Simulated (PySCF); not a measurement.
Geometry (Å), atoms numbered from 1 in this order:
```xyz
14

C    -2.636    0.623    0.043
C    -1.703   -0.101    0.259
C    -0.550   -0.955    0.490
C     0.550   -0.748   -0.552
C     1.114    0.672   -0.547
C     1.763    0.997    0.714
N     2.268    1.221    1.722
H    -3.471    1.257   -0.137
H    -0.867   -2.002    0.480
H    -0.151   -0.759    1.492
H     1.355   -1.462   -0.365
H     0.152   -0.952   -1.548
H     1.844    0.797   -1.351
H     0.310    1.395   -0.717
```

Geometry: PBE0-D3(BJ)/def2-TZVP; GIAO shifts from PySCF, gas phase, non-relativistic, averaged over equivalent atoms.

At KT3/pcSseg-2 (350 basis functions, 93 s wall time on 1 thread of an Intel Xeon Platinum 8375C, shared host):
```csv
atoms,δ (ppm)
C6,114.4
C2,78.9
C1,66.7
C4,31.0
C3,20.9
C5,18.0
N7,274.7
H9/H10,2.76
H13/H14,2.67
H8,1.72
H11/H12,1.72
```

Scale: TMS for ¹³C (183.24 ppm) and ¹H (31.63 ppm); NH3 for ¹⁵N (261.05 ppm) (reference shieldings calculated alike).

Problem. Predict the values at B97-2/pcSseg-2 on the same geometry.

Solution. 
```json
{"atoms": "C6", "δ at B97-2/pcSseg-2": "124.6", "change": "+10.2"}
{"atoms": "C2", "δ at B97-2/pcSseg-2": "86.4", "change": "+7.5"}
{"atoms": "C1", "δ at B97-2/pcSseg-2": "74.8", "change": "+8.1"}
{"atoms": "C4", "δ at B97-2/pcSseg-2": "29.5", "change": "-1.5"}
{"atoms": "C3", "δ at B97-2/pcSseg-2": "19.6", "change": "-1.3"}
{"atoms": "C5", "δ at B97-2/pcSseg-2": "17.2", "change": "-0.8"}
{"atoms": "N7", "δ at B97-2/pcSseg-2": "290.7", "change": "+16.0"}
{"atoms": "H9/H10", "δ at B97-2/pcSseg-2": "2.59", "change": "-0.17"}
{"atoms": "H13/H14", "δ at B97-2/pcSseg-2": "2.54", "change": "-0.13"}
{"atoms": "H8", "δ at B97-2/pcSseg-2": "1.65", "change": "-0.07"}
{"atoms": "H11/H12", "δ at B97-2/pcSseg-2": "1.65", "change": "-0.07"}
```

References, each an isolated molecule treated in the same way: TMS for ¹³C (185.38 ppm), ¹H (31.64 ppm); ¹⁵N (261.75 ppm) against NH3.

The largest change is at N7 (nitrile nitrogen). Cost: 350 basis functions, 58 s wall time on 1 thread of an Intel Xeon Platinum 8375C, shared host. The order of the carbon signals is the same at both levels.

Experimental scales use liquid or dissolved standards, which lie at an offset from isolated NH3 (liquid NH3: subtract about 20 ppm). Unscaled 15N shifts of sp2 nitrogen come out 20 to 40 ppm too high even then.
